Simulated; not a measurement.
The numbers below are computed, except where a source is named.
Question: These are the eigenvalues of the occupied orbitals of an atom or ion with whole-number occupations (hartree). Code: a radial shooting solver on a logarithmic mesh with Libxc functionals. Model: scalar-relativistic Kohn-Sham, LB94 model potential, spin-polarised, spherical densities, finite nucleus; Fermi nuclear charge, rms radius of each element as measured or else 0.836 A^(1/3) + 0.57 fm.

| orbital | eigenvalue |
|---|---|
| 1s up | -5752.879 |
| 1s down | -5752.452 |
| 2s up | -1392.517 |
| 2s down | -1392.493 |
| 2p down | -1184.053 |
| 2p up | -1184.011 |
| 3s up | -570.4794 |

Which element is it, and in what charge state? The configuration may be excited. Open shells, if any, are filled with parallel spins first.

Answer: Z = 101, mendelevium, charge +90: Md90+ in [Ne] 3s1. The list shows which subshells hold electrons but not how many an open one holds; the 1s level, -5752.9 hartree, gives Z - s = 107.3 by -(Z - s)^2/2, which with screening and relativity narrows Z to a few neighbours, and the depths of the outer levels then fix element, charge and occupations together.

Run time: the run behind this took 0.11 s of wall time on one thread (processor not recorded).
